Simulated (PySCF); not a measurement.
## Levels of No+ from EOM-EA-GCCSD

Reference: closed-shell No(2+), [Rn] 5f14; one electron is added. Calculated with PySCF 2.14, two-component X2C-1e with screened spin-orbit coupling, dyall-v2z with one added diffuse shell each of s, p, d, f, g type (27s24p18d13f3g, 307 functions); frozen [Xe] 4f14 5d10; the 244 highest virtual spinors dropped; of the others 110 kept and the rest restored at second order. No Breit or QED terms. Binding energies in eV.

```
level  Koopmans  second order  EOM-CCSD
7s1/2    11.806        12.970    12.765
7p1/2     8.436         9.163     9.044
6d3/2     8.205         9.280     9.122
6d5/2     8.057         8.826     8.735
7p3/2     7.482         7.935     7.856
8s1/2     5.324         5.604     5.556
8p1/2     4.188         4.426     4.382
7d3/2     4.138         4.349     4.311
7d5/2     4.069         4.225     4.204
```

Electric-dipole lines between these computed levels:

```csv
lower,upper,ΔE (eV),vacuum wavelength (nm)
7s1/2,7p1/2,3.721,333.2
7s1/2,7p3/2,4.910,252.5
7s1/2,8p1/2,8.384,147.9
7p1/2,8s1/2,3.488,355.5
7p1/2,7d3/2,4.733,262.0
6d3/2,7p1/2,0.078,15890
6d3/2,7p3/2,1.267,978.8
6d3/2,8p1/2,4.741,261.5
6d5/2,7p3/2,0.879,1411
7p3/2,8s1/2,2.299,539.2
7p3/2,7d3/2,3.544,349.8
7p3/2,7d5/2,3.652,339.5
8s1/2,8p1/2,1.174,1056
8p1/2,7d3/2,0.070,17630
```

Quantum defects δ = n − Z_c √(13.6057 eV / E) with Z_c = 2: 7s1/2 4.935, 7p1/2 4.547, 6d3/2 3.557, 6d5/2 3.504, 7p3/2 4.368, 8s1/2 4.870, 8p1/2 4.476, 7d3/2 3.447, 7d5/2 3.402.

For comparison, the ionisation energy of No+ is 12.93 ± 0.04 eV (theoretical estimate listed by NIST; NIST Atomic Spectra Database, ionization energies).

The highest levels are limited by the diffuse functions of the basis.

The PySCF run behind this needed 61 s of wall time on 8 threads of Intel Xeon 6975P-C. The host was shared, so the time is rough. Work shared with other runs, such as the integrals, isn't counted.
